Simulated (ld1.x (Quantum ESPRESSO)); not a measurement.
# Plane-wave convergence, TM potential for protactinium

```
Element                 : protactinium
Generator               : ld1.x (Quantum ESPRESSO) 7.5
Type                    : norm-conserving Troullier–Martins (Kleinman–Bylander form)
Functional              : PBEsol
Relativity              : fully relativistic
Frozen core             : [Rn]
Valence charge          : 5
Reference configuration : 5f2 6d1 7s2 7p0
Partial waves           : 7s (bound): rc 3.45 bohr; 7p (bound, empty): rc 3.65 bohr; 6d (bound): rc 3.95 bohr; 5f (bound): rc 1.90 bohr
Local potential         : the f channel
Core correction         : none
```

Open shells are filled in proportion to 2j + 1 (rel_dist='average').

The pseudo-atom Hamiltonian at the reference potential is diagonalised in spherical Bessel functions j_l(qr) that vanish at 20 bohr, with q² up to the cutoff. All-electron valence levels (Ry): 7s -0.3088, 7p1/2 -0.1166, 7p3/2 -0.0745, 6d3/2 -0.1969, 6d5/2 -0.1628, 5f5/2 -0.1960, 5f7/2 -0.1448.

**Question.** How do the lowest levels (Ry) of each channel move with the cutoff, and are there ghosts?

**Answer.**

```json
{"cutoff (Ry)": "8", "s #1": "-14.4074", "s #2": "-0.3085", "s #3": "0.0014", "p1/2 #1": "-3.8485", "p1/2 #2": "-0.1164", "p1/2 #3": "0.0415", "p3/2 #1": "-2.1730", "p3/2 #2": "-0.0731", "p3/2 #3": "0.0534", "d3/2 #1": "-0.1940", "d3/2 #2": "0.0489", "d5/2 #1": "-0.1612", "d5/2 #2": "0.0511", "f5/2 #1": "0.0940", "f7/2 #1": "0.0940", "Σ f·Δε (mRy)": "522.9"}
{"cutoff (Ry)": "12", "s #1": "-17.5168", "s #2": "-0.3088", "s #3": "0.0012", "p1/2 #1": "-6.7431", "p1/2 #2": "-0.1165", "p1/2 #3": "0.0415", "p3/2 #1": "-3.8504", "p3/2 #2": "-0.0743", "p3/2 #3": "0.0532", "d3/2 #1": "-0.1968", "d3/2 #2": "0.0486", "d5/2 #1": "-0.1627", "d5/2 #2": "0.0509", "f5/2 #1": "0.0939", "f7/2 #1": "0.0939", "Σ f·Δε (mRy)": "520.2"}
{"cutoff (Ry)": "18", "s #1": "-19.5999", "s #2": "-1.0560", "s #3": "-0.3088", "p1/2 #1": "-9.5793", "p1/2 #2": "-0.1166", "p1/2 #3": "0.0413", "p3/2 #1": "-5.6659", "p3/2 #2": "-0.0743", "p3/2 #3": "0.0529", "d3/2 #1": "-0.1969", "d3/2 #2": "0.0486", "d5/2 #1": "-0.1628", "d5/2 #2": "0.0509", "f5/2 #1": "0.0938", "f7/2 #1": "0.0938", "Σ f·Δε (mRy)": "519.9"}
{"cutoff (Ry)": "21", "s #1": "-20.0826", "s #2": "-1.7431", "s #3": "-0.3088", "p1/2 #1": "-10.4587", "p1/2 #2": "-0.1166", "p1/2 #3": "0.0413", "p3/2 #1": "-6.3359", "p3/2 #2": "-0.0744", "p3/2 #3": "0.0527", "d3/2 #1": "-0.1969", "d3/2 #2": "0.0486", "d5/2 #1": "-0.1628", "d5/2 #2": "0.0509", "f5/2 #1": "0.0937", "f7/2 #1": "0.0937", "Σ f·Δε (mRy)": "519.7"}
{"cutoff (Ry)": "30", "s #1": "-20.7213", "s #2": "-3.2347", "s #3": "-0.3088", "p1/2 #1": "-12.1039", "p1/2 #2": "-0.1166", "p1/2 #3": "0.0410", "p3/2 #1": "-7.7132", "p3/2 #2": "-0.1478", "p3/2 #3": "-0.0744", "d3/2 #1": "-0.1969", "d3/2 #2": "0.0486", "d5/2 #1": "-0.1628", "d5/2 #2": "0.0509", "f5/2 #1": "0.0927", "f7/2 #1": "0.0927", "Σ f·Δε (mRy)": "517.8"}
{"cutoff (Ry)": "40", "s #1": "-20.9119", "s #2": "-4.3403", "s #3": "-0.3088", "p1/2 #1": "-12.6364", "p1/2 #2": "-0.1166", "p1/2 #3": "-0.0273", "p3/2 #1": "-8.2939", "p3/2 #2": "-0.4247", "p3/2 #3": "-0.0744", "d3/2 #1": "-0.1969", "d3/2 #2": "0.0486", "d5/2 #1": "-0.1628", "d5/2 #2": "0.0509", "f5/2 #1": "0.0332", "f7/2 #1": "0.0332", "Σ f·Δε (mRy)": "398.8"}
{"cutoff (Ry)": "50", "s #1": "-20.9285", "s #2": "-4.7116", "s #3": "-0.3088", "p1/2 #1": "-12.7997", "p1/2 #2": "-0.2523", "p1/2 #3": "-0.1166", "p3/2 #1": "-8.5323", "p3/2 #2": "-0.5870", "p3/2 #3": "-0.0744", "d3/2 #1": "-0.1969", "d3/2 #2": "0.0486", "d5/2 #1": "-0.1628", "d5/2 #2": "0.0508", "f5/2 #1": "-0.0978", "f7/2 #1": "-0.0978", "Σ f·Δε (mRy)": "136.8"}
{"cutoff (Ry)": "60", "s #1": "-20.9288", "s #2": "-4.8035", "s #3": "-0.3088", "p1/2 #1": "-12.8255", "p1/2 #2": "-0.3361", "p1/2 #3": "-0.1166", "p3/2 #1": "-8.5807", "p3/2 #2": "-0.6461", "p3/2 #3": "-0.0744", "d3/2 #1": "-0.1969", "d3/2 #2": "0.0486", "d5/2 #1": "-0.1628", "d5/2 #2": "0.0506", "f5/2 #1": "-0.1458", "f7/2 #1": "-0.1458", "Σ f·Δε (mRy)": "40.7"}
{"cutoff (Ry)": "70", "s #1": "-20.9295", "s #2": "-4.8239", "s #3": "-0.3088", "p1/2 #1": "-12.8286", "p1/2 #2": "-0.3635", "p1/2 #3": "-0.1166", "p3/2 #1": "-8.5903", "p3/2 #2": "-0.6643", "p3/2 #3": "-0.0744", "d3/2 #1": "-0.1969", "d3/2 #2": "0.0486", "d5/2 #1": "-0.1628", "d5/2 #2": "0.0504", "f5/2 #1": "-0.1619", "f7/2 #1": "-0.1619", "Σ f·Δε (mRy)": "8.5"}
{"cutoff (Ry)": "90", "s #1": "-20.9310", "s #2": "-4.8258", "s #3": "-0.3088", "p1/2 #1": "-12.8290", "p1/2 #2": "-0.3691", "p1/2 #3": "-0.1166", "p3/2 #1": "-8.5910", "p3/2 #2": "-0.6679", "p3/2 #3": "-0.0744", "d3/2 #1": "-0.1969", "d3/2 #2": "0.0486", "d5/2 #1": "-0.1628", "d5/2 #2": "0.0503", "f5/2 #1": "-0.1661", "f7/2 #1": "-0.1661", "Σ f·Δε (mRy)": "0.2"}
{"cutoff (Ry)": "110", "s #1": "-20.9314", "s #2": "-4.8266", "s #3": "-0.3088", "p1/2 #1": "-12.8297", "p1/2 #2": "-0.3693", "p1/2 #3": "-0.1166", "p3/2 #1": "-8.5916", "p3/2 #2": "-0.6680", "p3/2 #3": "-0.0744", "d3/2 #1": "-0.1969", "d3/2 #2": "0.0486", "d5/2 #1": "-0.1628", "d5/2 #2": "0.0503", "f5/2 #1": "-0.1661", "f7/2 #1": "-0.1661", "Σ f·Δε (mRy)": "0.1"}
{"cutoff (Ry)": "400", "s #1": "-20.9315", "s #2": "-4.8273", "s #3": "-0.3088", "p1/2 #1": "-12.8300", "p1/2 #2": "-0.3696", "p1/2 #3": "-0.1166", "p3/2 #1": "-8.5920", "p3/2 #2": "-0.6682", "p3/2 #3": "-0.0744", "d3/2 #1": "-0.1969", "d3/2 #2": "0.0486", "d5/2 #1": "-0.1628", "d5/2 #2": "0.0503", "f5/2 #1": "-0.1662", "f7/2 #1": "-0.1662", "Σ f·Δε (mRy)": "0.0"}
```

Result: ghost states, extra bound levels that the all-electron valence spectrum of the same l lacks: s at -284.8 eV, p1/2 at -174.6 eV, p3/2 at -116.9 eV, s at -65.7 eV, p3/2 at -9.1 eV and 1 more (a true bound ghost makes a file unfit for plane-wave use); 10 mRy is reached at 70 Ry and 1 mRy at 90 Ry.

Note: ghost states, extra bound levels that the all-electron valence spectrum of the same l lacks: s at -284.8 eV, p1/2 at -174.6 eV, p3/2 at -116.9 eV, s at -65.7 eV, p3/2 at -9.1 eV and 1 more. A true bound ghost makes a file unfit for plane-wave use. The potential misses its own reference levels by up to 0.4 eV. Its largest configuration-test error is -9722 meV.

The calculation behind this took 6.8 s of wall time on one thread (processor not recorded).
